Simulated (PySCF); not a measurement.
(H2Al-mu-NHMe)2, C2H12Al2N2.
Z-matrix (Å and degrees, PBE0-D3(BJ)/def2-SVP geometry), rows numbered from 1:
```
Al
H   1  1.5977
H   1  1.5971  2  123.34
N   1  1.9707  2  110.42  3  -131.89
C   4  1.4688  1  118.26  2   125.92
Al  4  1.9718  1   91.21  2  -110.77
H   6  1.5972  4  110.13  1   110.61
H   6  1.5973  4  109.24  1  -110.70
N   1  1.9706  2  109.34  3   131.96
C   9  1.4691  1  118.13  2   -11.48
H   4  1.0223  1  109.54  2     0.34
H   5  1.1018  4  111.89  1   -65.84
H   5  1.1019  4  111.92  1   172.42
H   5  1.0995  4  109.54  1    53.25
H   9  1.0219  1  109.40  2  -136.82
H  10  1.1018  9  111.88  1   -64.72
H  10  1.1020  9  111.89  1   173.53
H  10  1.0995  9  109.57  1    54.41
```

Computed with delta-SCF UKS SCAN, pcX-2 on the ionised atom, pcseg-1 elsewhere, spin-free X2C (PySCF). The ground state was rerun for each ionised atom, in the same mixed basis as its hole state.

```csv
ionised atom,basis functions,E(ground) (Eh),E(ionised) (Eh)
C5,183,-678.69842,-667.97209
N4,183,-678.71008,-663.82704
Al1,194,-678.73408,-621.18559
```

Question: What are the 1s binding energies?

Answer: E(ionised) − E(ground), at 27.2114 eV a hartree:

```csv
atom,environment,difference (Eh),binding energy (eV)
C5,carbon bonded to N and 3 H,10.72633,291.88
N4,"nitrogen bonded to 2 Al, C and H",14.88304,404.99
Al1,aluminium bonded to 2 N and 2 H,57.54849,1565.97
```

Question: How much do the ground-state energies differ, and what would follow from using one of them for all holes?

Answer: They run from -678.7341 Eh (core basis on Al1) to -678.6984 Eh (on C5), 0.0357 Eh or 0.97 eV apart, for one and the same state in different bases and grids. Pairing the ion of C5 with the ground state of Al1 would put its binding energy 0.97 eV too high.

Only 1s holes are shown. The first atom of each set that the bonding makes equivalent was ionised and stands for the set. One conformer (not necessarily the lowest) at the PBE0-D3(BJ)/def2-SVP geometry, without solvent, vibrations or thermal averaging.

Timing: the PySCF run behind this (18 atoms in its input) took 40 s on one thread of Arm Neoverse V1, with a peak memory of 0.65 GiB. The host was shared with other jobs.
